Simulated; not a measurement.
Values are calculated unless marked as measured or tabulated.
The neptunium ion Np45+, configuration [Kr] 4d10 4f2. Level of theory: non-relativistic Kohn-Sham, LB94 model potential, spin-polarised, spherical densities, point nucleus; open shells are filled with parallel spins first (spin-orbit coupling, left out, can overturn this in heavy ions); relativity is left out, which matters for an element this heavy (a radial shooting solver on a logarithmic mesh with Libxc functionals).

X-ray form factor f0, the Fourier transform of the density (f0(0) = 48):

| sin(theta)/lambda (1/angstrom) | f0 (electrons) |
|---|---|
| 0.05 | 47.947 |
| 0.1 | 47.788 |
| 0.15 | 47.526 |
| 0.2 | 47.162 |
| 0.25 | 46.700 |
| 0.3 | 46.144 |
| 0.4 | 44.776 |
| 0.5 | 43.106 |
| 0.6 | 41.196 |
| 0.8 | 36.912 |
| 1 | 32.434 |
| 1.25 | 27.205 |
| 1.5 | 22.855 |
| 2 | 17.128 |

Timing: the calculation behind this took 0.31 s on one thread (processor not recorded).
